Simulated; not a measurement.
Relaxation of a periodic cell of 20 atoms, B₉HN₉Cl (surface hBN monolayer, adsorbate HCl), to a largest force component of 0.03 eV/Å in at most 60 steps.

Theory: DFT PBE-D3(BJ), scalar-relativistic, plane waves, PAW. Settings: cutoff 420 eV, k mesh 2x2x1, gaussian smearing 0.02 eV, no spin polarisation.

```xyz
20
Lattice="7.5300 0.0000 0.0000 -3.7650 6.5212 0.0000 0.0000 0.0000 12.0000" Properties=species:S:1:pos:R:3
B 0.000 0.000 1.000
N 1.255 0.725 1.000
B -1.255 2.174 1.000
N 0.000 2.898 1.000
B -2.510 4.347 1.000
N -1.255 5.072 1.000
B 2.510 0.000 1.000
N 3.765 0.725 1.000
B 1.255 2.174 1.000
N 2.510 2.898 1.000
B 0.000 4.347 1.000
N 1.255 5.072 1.000
B 5.020 0.000 1.000
N 6.275 0.725 1.000
B 3.765 2.174 1.000
N 5.020 2.898 1.000
B 2.510 4.347 1.000
N 3.765 5.072 1.000
Cl 6.024 2.008 3.660
H 4.898 1.593 4.110
```

Question: Where does it end, and by what steps?

Answer: The forces met the threshold. The force dipped under the threshold on the way, but the program's further checks kept it going. Limits of this set-up: slab without dipole correction. After 30 steps the energy has fallen by 0.409 eV; Cl19 moved furthest, 2.54 Å.

```tsv
step	energy less start (eV)	largest force component (eV/Å)	accepted
0	0.0000	1.142	yes
2	-0.2715	0.907	yes
4	-0.3369	0.110	yes
6	-0.3398	0.129	yes
8	-0.3357	0.619	no
10	-0.3481	0.050	yes
12	-0.3534	0.179	yes
14	-0.3569	0.062	yes
16	-0.3639	0.060	yes
18	-0.3788	0.158	yes
20	-0.3951	0.060	yes
22	-0.4036	0.123	yes
24	-0.4071	0.088	yes
26	-0.4078	0.026	yes
28	-0.4086	0.031	yes
30	-0.4087	0.019	yes
```

```xyz
20
Lattice="7.5300 0.0000 0.0000 -3.7650 6.5212 0.0000 0.0000 0.0000 12.0000" Properties=species:S:1:pos:R:3
B 0.170 0.107 1.003
N 1.425 0.832 1.003
B -1.084 2.282 1.007
N 0.170 3.006 1.007
B -2.340 4.456 1.003
N -1.085 5.180 1.003
B 2.674 0.104 1.011
N 3.935 0.832 1.049
B 1.425 2.282 1.007
N 2.681 3.006 1.003
B 0.170 4.455 1.007
N 1.426 5.180 1.003
B 5.196 0.104 1.012
N 6.446 0.832 1.003
B 3.935 2.288 1.012
N 5.190 3.006 1.003
B 2.681 4.456 1.003
N 3.935 5.180 1.002
Cl 3.925 0.830 4.466
H 3.930 0.829 3.162
```

Whether the end is a true minimum wasn't checked by a vibrational analysis.

The run took 6.4 min on 1 thread of Intel(R) Xeon(R) Platinum 8259CL CPU @ 2.50GHz (Skylake/Cascade Lake) (shared host), peak memory 0.76 GiB.
